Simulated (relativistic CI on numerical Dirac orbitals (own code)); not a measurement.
# Sensitivity of the levels of Cn⁵⁺ to α and to the nuclear radius

These numbers are calculated, not measured: Dirac-Coulomb-Breit CI, separate exchange-only KLI orbitals for each configuration, valence Slater integrals scaled by 0.85, P86 correlation energy added to each configuration, derivatives by finite differences, QED left out (own radial code, finite nucleus).

Configurations in the expansion (outside the closed core [Rn] 5f14): 6d5.7s2, 6d6.7s, 6d7, 6d6.7p, 6d6.7d, 6d4.7s2.7p, 6d6.8s, 6d5.8s2. Levels of other configurations are missing.

With x = (α/α₀)² − 1 an excitation energy changes as ω = ω₀ + qx; K = 2q/ω₀ is the relative enhancement. Terms are leading LS components, so labels can repeat. The field-shift factor is F = δν/δ⟨r²⟩ for the transition from the lowest level.

Lowest level 6d7 4F_9/2.

```tsv
Level	ω₀ (cm⁻¹)	q (cm⁻¹)	F (GHz/fm²)
6d7 2P_3/2	7613.9	-17950	123
6d7 2D_5/2	12315.4	-17850	147
6d7 4F_7/2	24554.3	13330	95.1
6d7 4P_5/2	27908.9	-61010	584
6d6.7s 6D_9/2	29443.8	-141100	1110
6d7 4P_3/2	29587.9	-4860	226
6d7 4P_1/2	33700.4	-2102	209
6d6.7s 6D_9/2	34127.1	-68250	596
6d7 2G_7/2	37479.4	-74400	656
6d7 2H_11/2	39832.5	18050	56
6d7 2F_5/2	43211.0	-47150	470
6d6.7s 6D_5/2	45067.3	-118000	981
6d6.7s 6D_7/2	46513.2	-153500	1240
6d6.7s 6D_3/2	47649.2	-188200	1420
6d6.7s 6D_1/2	51279.1	-210200	1620
6d7 4F_3/2	53243.9	-28470	498
6d7 4F_5/2	55521.3	4276	329
6d6.7s 6D_7/2	56171.3	-195700	1550
6d6.7s 6D_9/2	60079.6	-211600	1670
6d7 2D_3/2	60402.5	-33860	518
6d7 2P_1/2	61578.2	-19560	475
6d7 2F_7/2	63455.7	-44920	639
6d7 2H_9/2	63984.3	7850	298
```

At this charge configurations can still be misplaced by up to about 7 % of their energy. Levels and lines within the n = 5 or 6 shells can be off by up to 10 % or somewhat more, and those that change n by about 2 %, since core polarisation is missing.

Problem. Which transition from the lowest level has the largest |K|?

Solution. 6d6.7s 6D_9/2 at 29443.8 cm⁻¹, K = -9.58.
